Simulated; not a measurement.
Reaction (formal exchange of groups at a B–N bond): `CCBNC` + `BC` → `BCBCC` + CH₃NH₂

Calculated with an electronic-structure code (gas phase, PBE0-D4/def2-TZVP geometries, no zero-point term in ΔE). CCSD(T)/CBS adds triple-zeta CCSD(T) − MP2 to the extrapolated MP2 energy (def2 sets, frozen cores). This one scheme is used for every species. DFT in def2-TZVPP. One conformer a species, not always the lowest.

`CCBNC`:

Cartesian coordinates in Å:
```
C -1.042 1.624 0.804
C -1.345 0.742 -0.401
B -0.319 -0.407 -0.720
N 0.811 -0.623 0.057
C 1.817 -1.639 -0.134
H -0.084 2.141 0.691
H -1.804 2.392 0.955
H -0.992 1.038 1.727
H -1.445 1.361 -1.303
H -2.336 0.281 -0.289
H -0.489 -1.140 -1.660
H 0.979 -0.024 0.852
H 1.559 -2.233 -1.011
H 2.808 -1.202 -0.296
H 1.882 -2.312 0.727
```

`BC`:

```xyz
7

B    -0.636   -0.603   -0.072
C     0.471    0.479   -0.021
H    -1.763   -0.347    0.245
H    -0.376   -1.736   -0.365
H     0.122    1.507   -0.134
H     0.852    0.404    1.013
H     1.331    0.295   -0.667
```

`BCBCC`:

Z-matrix (Å, degrees):
```
C
B 1 1.566
B 1 1.545 2 108.2
H 1 1.091 2 113.1 3 128.3
H 1 1.103 2 102.4 3 -111.3
C 2 1.559 1 122.0 3 -119.2
H 2 1.203 1 118.1 3 63.0
H 3 1.198 1 121.4 2 110.2
H 3 1.198 1 120.1 2 -67.7
C 6 1.523 2 117.3 1 164.8
H 6 1.105 2 103.4 1 -74.3
H 6 1.097 2 110.4 1 35.7
H 10 1.093 6 111.1 2 54.3
H 10 1.093 6 112.1 2 174.9
H 10 1.093 6 111.1 2 -64.9
```

CH₃NH₂:

Cartesian coordinates in Å:
```
C -0.281 0.427 0.248
N 0.529 -0.734 -0.081
H -0.761 0.925 -0.607
H 0.338 1.167 0.760
H -1.068 0.132 0.946
H 1.272 -0.480 -0.720
H -0.029 -1.437 -0.548
```

| level | ΔE (kJ/mol) |
| --- | --- |
| PBE-D4 | 131.4 |
| HF/CBS(def2) | 130.7 |

(1) What does CCSD(T)/CBS give? (Estimate.)

Largest T1 diagnostic among the species: 0.011.

## Answers

(1) The calculation gave: +131.8 kJ/mol. The listed levels differ from it by -0.4, -1.1 kJ/mol.

CCSD(T)/CBS has its own doubt, a few kJ/mol and more with outer-core shells, so smaller differences from it don't rank the levels.

Wall times of runs on species here (7 to 15 atoms): PBE0-D4/def2-TZVPP single point (4 runs), 1.1 to 3.3 s each on 2 to 4 threads; PBE-D4/def2-TZVPP single point (4 runs), 1.1 to 3.1 s each on 2 to 4 threads; PBE0-D4/def2-TZVP relaxation (4 runs), 4.4 to 45 s each on 2 to 4 threads; PBE0-D4/def2-TZVP vibrational analysis (2 runs), 25 to 38 s each on 2 threads; CCSD(T)/def2-TZVPP single point (4 runs), 7 s to 14 min each on 2 to 4 threads. The processor was Arm Neoverse V1 (where recorded). Some hosts were shared, so the times are rough. The program was a development build.
